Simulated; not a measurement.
`[BH2][Al]([CH3])[CH2]C` and `C[CH2][Al]([CH3])[F]` differ in one atom or group.

PBE0-D4/def2-TZVP geometries, multiplicity 1. Each molecule was computed in one conformer, which needn't be the lowest.

```
                                          property  `[BH2][Al]([CH3])[CH2]C`
                 HOMO energy (PBE/def2-TZVPP) / eV                     -5.69
             HOMO–LUMO gap (B3LYP/def2-TZVPP) / eV                      4.41
             LUMO energy (ωB97M-V/def2-TZVPP) / eV                     -0.16
                HOMO energy (PBE0/def2-TZVPP) / eV                     -6.85
size of the dipole moment (ωB97M-V/def2-TZVPP) / D                      0.50
               LUMO energy (B3LYP/def2-TZVPP) / eV                     -2.26
```

(1) Give the same properties after the change, and the shifts. (Estimate.)

## Answers

(1) Computed: 
| property | `C[CH2][Al]([CH3])[F]` | shift |
| --- | --- | --- |
| HOMO energy (PBE/def2-TZVPP) / eV | -6.25 | -0.56 |
| HOMO–LUMO gap (B3LYP/def2-TZVPP) / eV | 6.78 | 2.37 |
| LUMO energy (ωB97M-V/def2-TZVPP) / eV | 1.23 | 1.39 |
| HOMO energy (PBE0/def2-TZVPP) / eV | -7.52 | -0.67 |
| size of the dipole moment (ωB97M-V/def2-TZVPP) / D | 1.80 | 1.30 |
| LUMO energy (B3LYP/def2-TZVPP) / eV | -0.54 | 1.72 |

With PBE0 the HOMO falls by 0.67 eV and the LUMO rises by 1.78 eV, so the gap widens by about 2.45 eV. PBE moves the HOMO by -0.56 eV and ωB97M-V by -0.72 eV. Dipoles are sizes alone; their direction can turn.

B3LYP here is the variant with VWN-RPA as its local correlation; programs differ in this.

Positive LUMOs are unbound, so they and the gaps depend on the basis.

Wall-clock times of runs on species here (13 to 15 atoms): PBE0-D4/def2-TZVPP single point (2 runs), 3.4 to 3.7 s each; B97M-V/def2-TZVPP single point, 12 s; wB97M-V/def2-TZVPP single point (2 runs), 13 to 16 s each; PBE0-D4/def2-TZVP relaxation (2 runs), 21 to 60 s each; PBE0-D4/def2-TZVP vibrational analysis, 3.3 min. They ran on 4 threads of Arm Neoverse V1 (where recorded). Some hosts were shared, so the times are rough. The program was a development build.
